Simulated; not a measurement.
Values are calculated unless marked as measured or tabulated.
Neutral lawrencium, 103 electrons, occupied as [Rn] 5f14 7s1 7p2 (not the ground configuration). Level of theory: scalar-relativistic Kohn-Sham, exchange-only PBE, spin-polarised, spherical densities, finite nucleus; open shells are filled with parallel spins first (spin-orbit coupling, left out, can overturn this in heavy ions); Fermi nuclear charge, rms radius 5.95 fm (estimated from 0.836 A^(1/3) + 0.57 fm) (a radial shooting solver on a logarithmic mesh with Libxc functionals).

Normalised radial functions P(r) = r R(r), r in bohr:

| r | 5f down | 7s up |
|---|---|---|
| 0.0006781 | 0.0000 | 0.0252 |
| 0.001114 | 0.0000 | 0.0331 |
| 0.001829 | 0.0000 | 0.0414 |
| 0.003003 | 0.0000 | 0.0479 |
| 0.004931 | 0.0000 | 0.0473 |
| 0.008097 | 0.0001 | 0.0312 |
| 0.01319 | 0.0008 | -0.0065 |
| 0.02166 | 0.0043 | -0.0562 |
| 0.03557 | 0.0214 | -0.0640 |
| 0.05841 | 0.0885 | 0.0271 |
| 0.09592 | 0.2756 | 0.0963 |
| 0.1575 | 0.5456 | -0.0678 |
| 0.2587 | 0.4488 | -0.0763 |
| 0.4214 | -0.3736 | 0.1893 |
| 0.692 | -1.0755 | -0.1260 |
| 1.136 | -0.8447 | -0.2252 |
| 1.866 | -0.3444 | 0.3742 |
| 3.064 | -0.0768 | 0.6261 |
| 5.032 | -0.0071 | 0.2992 |
| 8.263 | -0.0002 | 0.0399 |
| 13.46 | 0.0000 | 0.0010 |

5f down: eigenvalue -14.703 eV, 1 radial node at r = 0.350 bohr, <r> = 0.987 bohr, 90 % of the charge inside 1.57 bohr. 7s up: eigenvalue -7.554 eV, 6 radial nodes at r = 0.0123, 0.0523, 0.135, 0.293, 0.609, 1.40 bohr, <r> = 3.29 bohr, 90 % of the charge inside 4.80 bohr.

Time and hardware: the calculation behind this took 0.47 s (wall time) on one thread (processor not recorded).
